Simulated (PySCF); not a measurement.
[PySCF 2.14: σ from GIAO-PBE0/pcSseg-1; coordinates at the GFN2-xTB level; one computed conformer; fast rotation and ring inversion assumed for equivalent nuclei; isolated molecule; non-relativistic Hamiltonian]

Referencing at the same level of theory: TMS for $^{1}$H, $^{13}$C. Shifts are as computed. Against solution values, carbons near 30 ppm lie about +3 ppm off and those near 130 ppm about +5 ppm. Of 1211 compounds with measured shifts, 218 miss one by over three times the rms of a fit or turn the order of signals round; such compounds aren't used in these exercises. OH and NH positions are gas-phase values without hydrogen bonding to other molecules.

Task: Order these molecules by the shift of their most deshielded carbon-bound hydrogen, lowest δ first.
A. CN[Si@H]1C[C@@H](C)C1
B. C[C@H]1CC[C@H](C)CC1
C. COc1ccn([SiH3])c1

Result: B (1.71 ppm, hydrogen on an sp3 CH2 in a ring), A (2.85 ppm, hydrogen on a methyl carbon bonded to N), C (6.56 ppm, hydrogen on an aromatic CH next to a ring nitrogen).

Task: How many $^{13}$C and $^{1}$H signals does each give (equivalence by symmetry and fast rotation, but not about amide C–N or C=N bonds)? `CN[Si@H]1C[C@@H](C)C1`, `C[C@@H]1CCCC[C@H]1C`, `COc1ccn([SiH3])c1`, `C[C@H]1CC[C@H](C)CC1`

Result: CN[Si@H]1C[C@@H](C)C1: 4 C, 7 H; C[C@@H]1CCCC[C@H]1C: 4 C, 6 H; COc1ccn([SiH3])c1: 5 C, 5 H; C[C@H]1CC[C@H](C)CC1: 3 C, 4 H.

Timing: 4 timed runs behind this (PBE0/pcSseg-1 NMR shielding; inputs of 17 to 24 atoms) needed 38 s to 1.8 min of wall time each, on one thread of Intel Xeon at 2.5 GHz (where recorded). Some hosts were shared, so the times are rough.
